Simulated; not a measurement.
Results of a calculation; reference values are marked as such.
Q: Neutral radium is in [Rn] 7s2. Code: a radial shooting solver on a logarithmic mesh with Libxc functionals. Model: scalar-relativistic Kohn-Sham, BLYP, spin-polarised, spherical densities, finite nucleus; Fermi nuclear charge, rms radius of each element as measured or else 0.836 A^(1/3) + 0.57 fm. Open shells are filled with parallel spins first. One electron is removed from 6p, 5d, 6s, 7s in turn, with full relaxation. Which removal costs least, and what does each cost?

A: 7s 5.263 eV; 6p 20.413 eV; 6s 39.505 eV; 5d 76.120 eV. The 7s electron leaves first.

Timing: 5 timed runs behind this needed 0.39 to 5.4 s of wall time each (median 0.41 s), on one thread (processor not recorded).
